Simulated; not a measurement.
Values are calculated unless marked as measured or tabulated.
Ra I, configuration [Hg] 6p5.75 7s2 6d0.25 (fractional occupations, a model configuration).

Code: a radial shooting solver on a logarithmic mesh with Libxc functionals. Model: scalar-relativistic Kohn-Sham, r2SCAN, spin-unpolarised, spherical densities, finite nucleus; meta-GGA in the generalised Kohn-Sham scheme; Fermi nuclear charge, rms radius 5.7211 fm.

Energy parts (hartree):
part                       energy
total                 -24965.7853
kinetic                28833.7315
electron-nucleus      -62760.5498
Hartree                 9397.6842
exchange-correlation    -436.6512

Orbitals (lengths in bohr, moments of r in powers of bohr; <r^-3> diverges for s and p1/2; r(max) is where P^2 peaks):
orbital  occ.  eigenvalue (hartree)      <r>  <r^-3>      <r^2>    r(max)
1s          2             -3830.860  0.01457       -  0.0002964  0.008783
2s          2             -705.3459  0.06119       -   0.004452   0.05164
2p          6             -594.4798  0.05640   39430   0.003897   0.04363
3s          2             -175.5041   0.1577       -    0.02849    0.1458
3p          6             -144.2360   0.1610    9420    0.03010    0.1475
3d         10             -115.1122   0.1463    1084    0.02503    0.1205
4s          2             -43.38899   0.3438       -     0.1333    0.3259
4p          6             -33.11803   0.3683    2411     0.1540    0.3460
4d         10             -22.07276   0.3841   250.5     0.1698    0.3501
4f         14             -10.15591   0.3878   54.23     0.1773    0.3088
5s          2              -9.09029   0.7337       -     0.6016    0.6898
5p          6              -6.02832   0.8263   522.0     0.7666    0.7651
5d         10              -2.63416   0.9955   42.28      1.130    0.8800
6s          2              -1.34813    1.680       -      3.161     1.523
6p       5.75              -0.65476    2.085   75.73      4.911     1.828
6d       0.25              -0.05072    4.054   2.104      19.75     2.947
7s          2              -0.12915    4.731       -      25.20     4.099
7p          0              -0.03351    6.314   6.381      45.37     5.466

The highest occupied level is 6d at -1.380 eV. The electron density at the nucleus is 4.846e+06 e/bohr^3 (large components only). Summed over all electrons, <r^2> = 112.9 bohr^2, which gives a Langevin (diamagnetic) susceptibility term of -89.4 x 10^-6 cm^3/mol.

Run time: the run behind this needed 0.21 s of wall time on one thread (processor not recorded).
